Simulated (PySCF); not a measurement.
Ranking problems on computed properties.

Each SMILES stands for a single optimised conformer of the isolated species, non-relativistic unless stated. Electronic properties by PySCF.

The conformers computed, where there is a choice (atom-mapped SMILES and torsion angles):
- `[CH3:1][O:2][CH2:3][SiH2:4][O:5][SiH3:6]`: C1–O2–C3–Si4 179°, O2–C3–Si4–O5 -58°, C3–Si4–O5–Si6 33°
- `[CH3:1][O:2][SiH2:3][O:4][SiH2:5][CH3:6]`: C1–O2–Si3–O4 179°, O2–Si3–O4–Si5 3°, Si3–O4–Si5–C6 54°
- `[CH3:1][CH2:2][Si@@H:3]([OH:4])[O:5][SiH3:6]`: C1–C2–Si3–O4 64°, C2–Si3–O5–Si6 58°, H–O4–Si3–C2 162°
- `[F:1][C@@H:2]1[CH2:3][C@@H:4]1[SH:5]`: H–S5–C4–C3 -57°
- `[CH3:1][O:2][SiH2:3][SiH2:4][O:5][CH3:6]`: C1–O2–Si3–Si4 -56°, O2–Si3–Si4–O5 -174°, Si3–Si4–O5–C6 -178°
- `[OH:1][SiH2:2][O:3][CH2:4][CH2:5][SiH3:6]`: O1–Si2–O3–C4 175°, Si2–O3–C4–C5 62°, O3–C4–C5–Si6 176°, H–O1–Si2–O3 -23°
- `[CH3:1][O:2][c:3]1[cH:4][s:5][c:6](=[S:7])[s:8]1`: C1–O2–C3–C4 180°
- `[CH3:1][O:2][Si@H:3]([CH3:4])[O:5][SiH3:6]`: C1–O2–Si3–C4 167°, O2–Si3–O5–Si6 65°

Question: Rank by HOMO energy, lowest first (CAM-B3LYP/def2-SVPD at GFN2-xTB geometries).
A. `CO[SiH2]O[SiH2]C`
B. `C[C@@]1(F)CS1`
C. `COC[SiH2]O[SiH3]`
D. `CO[SiH2][SiH2]OC`
E. `CN1[SiH2]N[SiH2]1`
F. `CC[Si@@H](O)O[SiH3]`
G. `F[C@@H]1C[C@@H]1S`

Answer: A (-9.47 eV), F (-9.35 eV), C (-9.15 eV), D (-8.95 eV), B (-8.31 eV), G (-8.13 eV), E (-7.82 eV).

Question: By how much do the two ends of that ranking differ?

Answer: By 1.65 eV, between `CN1[SiH2]N[SiH2]1` and `CO[SiH2]O[SiH2]C`.

Question: Rank by smallest rotational constant, lowest first (GFN2-xTB).
A. `[SiH2]1N([SiH2]N1)C`
B. `CO[SiH2][SiH2]OC`
C. `O[SiH2]OCC[SiH3]`
D. `COc1csc(=S)s1`
E. `C[C@@]1(F)CS1`
F. `CO[Si@H](C)O[SiH3]`

Answer: D (0.645 GHz), C (0.721 GHz), B (0.877 GHz), F (1.137 GHz), A (2.023 GHz), E (3.101 GHz).

Question: By how much do the two ends of that ranking differ?

Answer: By 2.456 GHz, between `C[C@@]1(F)CS1` and `COc1csc(=S)s1`.

Question: Rank by dipole moment, lowest first (CAM-B3LYP/def2-SVPD at GFN2-xTB geometries).
A. `C[C@@]1(F)CS1`
B. `CC[Si@@H](O)O[SiH3]`
C. `N1(C)[SiH2]N[SiH2]1`
D. `COC[SiH2]O[SiH3]`

Answer: C (0.20 D), B (0.69 D), D (1.86 D), A (2.29 D).

Question: By how much do the two ends of that ranking differ?

Answer: By 2.09 D, between `C[C@@]1(F)CS1` and `CN1[SiH2]N[SiH2]1`.

Question: Rank by static isotropic polarisability, highest first (CAM-B3LYP/def2-SVPD at GFN2-xTB geometries).
A. `CO[SiH2]O[SiH2]C`
B. `C[C@@]1(F)CS1`
C. `CN1[SiH2]N[SiH2]1`
D. `CO[SiH2][SiH2]OC`
E. `COC[SiH2]O[SiH3]`

Answer: D (86.3 au), E (83.4 au), A (80.9 au), C (74.1 au), B (55.8 au).

Question: By how much do the two ends of that ranking differ?

Answer: By 30.5 au, between `CO[SiH2][SiH2]OC` and `C[C@@]1(F)CS1`.

Question: Rank by lowest singlet excitation, highest first (TDDFT CAM-B3LYP/def2-SVPD at GFN2-xTB geometries).
A. `C[C@@]1(F)CS1`
B. `CO[SiH2][SiH2]OC`
C. `O(C)C[SiH2]O[SiH3]`
D. `CO[SiH2]O[SiH2]C`
E. `CO[Si@H](C)O[SiH3]`
F. `F[C@@H]1C[C@@H]1S`

Answer: E (7.49 eV), D (7.37 eV), C (7.14 eV), B (5.86 eV), F (5.56 eV), A (4.92 eV).

Question: Rank by lowest triplet excitation (Tamm–Dancoff), highest first (TDA CAM-B3LYP/def2-SVPD at GFN2-xTB geometries).
A. `CO[Si@H](C)O[SiH3]`
B. `CO[SiH2][SiH2]OC`
C. `COC[SiH2]O[SiH3]`
D. `F[C@@H]1C[C@@H]1S`
E. `CO[SiH2]O[SiH2]C`

Answer: A (7.17 eV), E (7.06 eV), C (6.88 eV), B (5.26 eV), D (5.06 eV).

Wall times: TDDFT B3LYP/def2-SVPD (2 runs, 12 to 16 atoms), 40 to 62 s each; TDDFT CAM-B3LYP/def2-SVPD (8 runs, 10 to 16 atoms), 14 to 76 s each. They ran on one thread of various Arm Neoverse and Intel Xeon processors (where recorded). Each time covers all that its run computed. Some hosts were shared, so the times are rough.
